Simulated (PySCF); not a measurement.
Gas-phase reaction: 4 In(CH3)2NH2 + 4 C2H6 = 4 In(CH3)3.NH3 + C4H8 (1-butene)

Computed with PySCF and rigid-rotor harmonic-oscillator thermochemistry at 1 bar. † marks an energy on the PBE0/def2-TZVP geometry and frequencies; other levels use their own. All species are closed-shell singlets. In: scalar-relativistic def2 core potential, no spin-orbit coupling. Adducts (In(CH3)3.NH3) have no counterpoise correction, and HF, PBE, BLYP, B3LYP and PBE0 lack dispersion. In(CH3)2NH2, In(CH3)3.NH3: computed as isolated molecules; such fragments, hydroxides, amides, oligomers or adducts are transient or little studied in the gas.

M06-2X/def2-TZVP† gives ΔH°(298 K) = -1 kJ.

### Question
What do r2SCAN/def2-TZVP†, BLYP/def2-TZVP†, PBE0/def2-TZVP give?

### Answer
r2SCAN/def2-TZVP†: 12 kJ; BLYP/def2-TZVP†: 94 kJ; PBE0/def2-TZVP: 35 kJ. For scale, ΔH°(298 K) is -1 kJ at this level, -12 kJ at ωB97M-V/def2-TZVP†, and runs from -42 to 94 kJ over the 14 levels computed.
